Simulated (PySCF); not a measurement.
Isomers of C4H5N3S, one GFN2-xTB conformer each. Single-point energies are computed at PBE0/pcSseg-1 (PySCF, gas phase, no added dispersion term), electronic only.

Task: Rank them by PBE0/pcSseg-1 energy, lowest first (kJ/mol).
A. `[CH3:1][S:2][c:3]1[cH:4][n:5][cH:6][n:7][n:8]1` with C1–S2–C3–C4 180°
B. `[CH2:1]1[CH2:2][CH:3]1[c:4]1[n:5][n:6][s:7][n:8]1` with C2–C3–C4–N5 34°
C. `[CH3:1][S:2][c:3]1[cH:4][n:5][n:6][cH:7][n:8]1` with C1–S2–C3–C4 180°
D. `[CH3:1][S:2][c:3]1[cH:4][cH:5][n:6][n:7][n:8]1` with C1–S2–C3–C4 180°
E. `[CH3:1][S:2][c:3]1[cH:4][n:5][n:6][n:7][cH:8]1` with C1–S2–C3–C4 0°

Result: C (0.0), A (9.6), B (54.5), D (74.2), E (89.7).

Neighbours about 10 kJ/mol apart or less (CSc1cnncn1 and CSc1cncnn1) can change places with a better method, another conformer or zero-point energy. GFN2-xTB itself gives, in the same order: 15.4, 22.3, 0.0, 73.8, 88.6. GFN2-xTB puts C1CC1c1nnsn1 lowest instead; measured from each level's own lowest isomer, the values differ by up to 54.5 kJ/mol (C1CC1c1nnsn1: 0.0 against 54.5).

Task: Which frontier levels, dipoles and rotational constants go with these structures?

Result: 
```json
{"SMILES": "CSc1cnncn1", "HOMO (eV, PBE0/pcSseg-1)": "-6.92", "LUMO (eV)": "-1.91", "dipole (D)": "3.80", "A, B, C (MHz)": "4583, 1264, 997.2"}
{"SMILES": "CSc1cncnn1", "HOMO (eV, PBE0/pcSseg-1)": "-6.98", "LUMO (eV)": "-2.05", "dipole (D)": "1.75", "A, B, C (MHz)": "4495, 1289, 1008"}
{"SMILES": "C1CC1c1nnsn1", "HOMO (eV, PBE0/pcSseg-1)": "-7.88", "LUMO (eV)": "-2.00", "dipole (D)": "1.64", "A, B, C (MHz)": "5816, 1151, 1039"}
{"SMILES": "CSc1ccnnn1", "HOMO (eV, PBE0/pcSseg-1)": "-7.08", "LUMO (eV)": "-1.84", "dipole (D)": "3.77", "A, B, C (MHz)": "4499, 1280, 1003"}
{"SMILES": "CSc1cnnnc1", "HOMO (eV, PBE0/pcSseg-1)": "-7.13", "LUMO (eV)": "-1.77", "dipole (D)": "6.04", "A, B, C (MHz)": "4624, 1196, 955.9"}
```

Cost: 5 timed runs behind this (PBE0/pcSseg-1 NMR shielding; inputs of 13 atoms) took 22 to 53 s of wall time each (median 32 s), on one thread of Arm Neoverse V1 or Intel Xeon Platinum 8488C (where recorded). Some hosts were shared, so the times are rough.
